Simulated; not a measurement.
All-electron atom: neutral radon in [Rn] (the NIST ground configuration).

Calculated with a radial shooting solver on a logarithmic mesh with Libxc functionals: Dirac Kohn-Sham, XLYP, spin-unpolarised, spherical densities, finite nucleus; Fermi nuclear charge, rms radius 5.6915 fm.

Energy parts (eV):
| part | energy |
|---|---|
| total | -642579.09 |
| kinetic | 761220.59 |
| electron-nucleus | -1636946.33 |
| Hartree | 244755.86 |
| exchange-correlation | -11609.21 |

Orbitals (lengths in bohr, moments of r in powers of bohr; <r^-3> diverges for s and p1/2; r(90%) holds 90 % of the orbital's charge):
orbital  occ.  eigenvalue (eV)       <r^4>  <r^-3>  r(90%)      <r^2>
1s1/2       2        -98369.29   2.787e-07       -  0.0277  0.0003154
2s1/2       2        -17896.69  0.00003908       -  0.0985   0.004698
2p1/2       2        -17229.20  0.00002274       -  0.0857   0.003277
2p3/2       4        -14477.78  0.00003890   27710  0.0982   0.004451
3s1/2       2        -4388.035    0.001400       -   0.240    0.03039
3p1/2       2        -4082.877    0.001201       -   0.231    0.02747
3p3/2       4        -3460.615    0.001779    6676   0.255    0.03371
3d3/2       4        -2961.428    0.001149    1179   0.229    0.02553
3d5/2       6        -2831.132    0.001290   940.7   0.236    0.02721
4s1/2       2        -1045.360     0.02969       -   0.511     0.1436
4p1/2       2        -910.4394     0.03081       -   0.517     0.1446
4p3/2       4        -754.0134     0.04454    1690   0.567     0.1742
4d3/2       4        -534.7410     0.04929   274.7   0.583     0.1777
4d5/2       6        -505.5987     0.05482   213.8   0.599     0.1876
4f5/2       6        -219.3622     0.07017   49.66   0.635     0.1938
4f7/2       8        -212.3203     0.07412   46.83   0.644     0.1992
5s1/2       2        -200.3671      0.6241       -    1.09     0.6629
5p1/2       2        -151.4022      0.7966       -    1.16     0.7405
5p3/2       4        -118.6648       1.188   350.2    1.28     0.9024
5d3/2       4         -48.4016       2.622   42.57    1.57      1.283
5d5/2       6         -43.9823       3.008   32.47    1.62      1.370
6s1/2       2         -21.5754       23.27       -    2.70      3.925
6p1/2       2         -10.2070       53.89       -    3.32      5.732
6p3/2       4          -6.6467       106.0   35.11    3.94      7.890

The highest occupied level is 6p3/2 at -6.647 eV. For comparison, the ionisation energy in NIST's Atomic Spectra Database is 10.749 eV (measured). In exact Kohn-Sham theory the highest level is minus the ionisation energy, but local and semilocal functionals leave it too shallow, through self-interaction and a potential that decays too fast; potentials with the right tail come closer. The electron density at the nucleus is 3.762e+06 e/bohr^3. The density falls to 0.001 e/bohr^3 at r = 4.61 bohr. Summed over all electrons, <r^2> = 77.06 bohr^2, which gives a Langevin (diamagnetic) susceptibility term of -61 x 10^-6 cm^3/mol.

The run behind this took 0.16 s on one thread (processor not recorded).
